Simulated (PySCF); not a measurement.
1,2-dimethyl-1,4-cyclohexadiene, C₈H₁₂.
Atom-mapped SMILES: `[CH3:1][C:2]1=[C:3]([CH3:4])[CH2:5][CH:6]=[CH:7][CH2:8]1`

Structure used (GFN2-xTB), in Å, numbered top down from 1:
```xyz
20
C8H12 angstrom
C     -0.2060    2.1839   -0.1156
C     -0.3186    0.6889    0.0024
C      0.7398   -0.1063   -0.1171
C      2.1208    0.4389   -0.3562
C      0.6545   -1.6036   -0.0146
C     -0.7241   -2.1069    0.2652
C     -1.7751   -1.3175    0.3843
C     -1.7064    0.1694    0.2541
H     -1.1479    2.6631    0.1392
H      0.5690    2.5700    0.5449
H      0.0570    2.4693   -1.1350
H      2.8176   -0.3633   -0.5870
H      2.1237    1.1481   -1.1822
H      2.4837    0.9622    0.5294
H      1.0181   -2.0492   -0.9505
H      1.3353   -1.9515    0.7737
H     -0.8218   -3.1798    0.3665
H     -2.7557   -1.7272    0.5878
H     -2.1019    0.6299    1.1690
H     -2.3671    0.4922   -0.5615
```

NICS is the negative of the GIAO shielding at a point without a nucleus: at the ring centre (0) and 1 Å above and below it (1); zz is the component along the ring normal. Level: GIAO PBE0/pcSseg-1 (PySCF, non-relativistic, gas phase) on the GFN2-xTB geometry, one conformer.

Ring bond lengths (Å), with Mayer bond orders in brackets: C2–C3 1.329 (1.81), C3–C5 1.503 (1.07), C5–C6 1.494 (1.06), C6–C7 1.320 (1.93), C7–C8 1.494 (1.06), C8–C2 1.503 (1.07).

What do the NICS probes read (ppm)?

```csv
ring,type,NICS(0),"NICS(1), two faces","NICS(1)zz, two faces",rms pucker (Å),"centre to ring atoms, mean (Å)"
C2–C3–C5–C6–C7–C8,"6-membered carbocycle; formal bonds 2 double, 4 single",1.9,-1.0 / -0.8,2.9 / 3.1,0.01,1.44
```

What do they say, and how far can they be read as aromaticity?

- C2–C3–C5–C6–C7–C8: mean NICS(1)zz 3.0 ppm, deshielded. C5, C8 have four or more neighbours, so the value isn't read as a sign of a π ring current.

At the second NICS(1) probe listed for ring C2–C3–C5–C6–C7–C8, 1 Å off the ring, what do the in-plane components average?

The isotropic value is a third of the trace: (3 × -0.8 − (3.1))/2 = -2.8 ppm.

List the ring angles and the Hirshfeld charges of the ring atoms.

- C2–C3–C5–C6–C7–C8: C2 122.9° (-0.005 e), C3 123.0° (-0.005 e), C5 113.6° (-0.073 e), C6 123.4° (-0.054 e), C7 123.4° (-0.054 e), C8 113.6° (-0.073 e); sum 720.0° against 720° for a flat convex ring.

On an Arm Neoverse V1 with one thread (shared host), this took 32 s and 0.87 GiB of memory at its peak. This is the whole shielding run at PBE0/pcSseg-1, SCF included.
